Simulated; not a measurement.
Results of a calculation; reference values are marked as such.
Valence configurations of Pu IV (all share [Rn]). Code: a radial shooting solver on a logarithmic mesh with Libxc functionals. Model: Dirac Kohn-Sham, BLYP, spin-unpolarised, spherical densities, point nucleus; open shells fill j = l - 1/2 first. Energies are relative to 5f5; eigenvalues in eV.

valence	E (eV)	e(5f5/2)	e(6d3/2)	e(7p1/2)	e(7s1/2)
5f5	0.000	-28.249	-	-	-
5f4.5 7s0.5	3.225	-31.081	-	-	-23.635
5f4.5 7p0.5	5.652	-31.507	-	-19.035	-
5f4 6d1	6.235	-32.042	-24.591	-	-
5f4 7s1	7.467	-34.038	-	-	-24.495
5f4 7p1	12.501	-34.881	-	-19.934	-
5f3 6d2	14.972	-36.041	-25.987	-	-
5f3 6d1 7s1	16.867	-38.122	-27.386	-	-25.255
5f3 7s2	19.240	-40.257	-	-	-26.186
5f2.5 7s0.5 7p2	38.059	-45.114	-	-22.266	-27.912

NIST lists [Rn] 5f5 as the ground configuration; this level of theory agrees among the configurations tried. The energies are those of spherical spin-averaged densities, not of single terms.

Timing: 10 timed runs behind this took 0.28 to 0.32 s of wall time each (median 0.3 s), on one thread (processor not recorded).
